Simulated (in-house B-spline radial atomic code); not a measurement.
Configurations of Es, with energies counted from [Rn] 5f11 7s2. Method: Dirac-Hartree-Fock, average of configuration, Fermi nucleus of rms radius 5.85048 fm. Calculated with an all-electron radial atomic-structure program (B-spline basis). Energies include first-order Breit, QED and recoil terms.

Occupations are held fixed; configurations that lie above the ionisation limit could autoionise.

```json
{"configuration": "[Rn] 5f10 6d1 7s2", "E - E(ref) (eV)": "3.2454", "highest orbital": "6d5/2", "its <r> (bohr)": "3.186"}
{"configuration": "[Rn] 5f12 7s1", "E - E(ref) (eV)": "3.8708", "highest orbital": "7s1/2", "its <r> (bohr)": "4.735"}
{"configuration": "[Rn] 5f11 7s1 7d1", "E - E(ref) (eV)": "4.11", "highest orbital": "7d5/2", "its <r> (bohr)": "14.75"}
{"configuration": "[Rn] 5f11 7s1 9p1", "E - E(ref) (eV)": "4.4982", "highest orbital": "9p3/2", "its <r> (bohr)": "26.64"}
{"configuration": "[Rn] 5f11 7s1 11p1", "E - E(ref) (eV)": "4.9107", "highest orbital": "11p3/2", "its <r> (bohr)": "58.43"}
{"configuration": "[Rn] 5f10 5g1 7s2", "E - E(ref) (eV)": "6.7724", "highest orbital": "5g9/2", "its <r> (bohr)": "27.5"}
{"configuration": "[Rn] 5f10 7s2 11s1", "E - E(ref) (eV)": "6.8797", "highest orbital": "11s1/2", "its <r> (bohr)": "46.85"}
{"configuration": "[Xe] 4f14 5d10 5f11 6s2 6p5 7s2 8d1", "E - E(ref) (eV)": "29.652", "highest orbital": "8d5/2", "its <r> (bohr)": "24.95"}
```

Problem. Order these further configurations by energy, lowest first.
A. [Rn] 5f11 7s1 7p1
B. [Rn] 5f10 7s2 11p1
C. [Xe] 4f14 5d9 5f11 6s2 6p6 7s2 8s1
D. [Xe] 4f14 5d10 5f11 6s2 6p5 7s2 11s1
E. [Xe] 4f14 5d10 5f11 6s2 6p5 7s2 11d1

Solution. A (2.189 eV), B (6.9558 eV), D (29.957 eV), E (30.138 eV), C (141.68 eV).

Problem. How far above the reference does [Xe] 4f14 5d9 5f11 6s2 6p6 7s2 9s1 lie?

Solution. 142.74 eV; its least bound orbital is 9s1/2 with <r> = 19.29 bohr.

Problem. How far above the reference does [Xe] 4f14 5d9 5f11 6s2 6p6 7s2 9p1 lie?

Solution. 143.01 eV; its least bound orbital is 9p3/2 with <r> = 25.39 bohr.

Problem. How far above the reference does [Rn] 5f10 7s2 8p1 lie?

Solution. 5.8934 eV; its least bound orbital is 8p3/2 with <r> = 14.27 bohr.

Timing: 17 timed runs behind this took 2.6 to 14 s of wall time each (median 10 s), on one thread (processor not recorded).
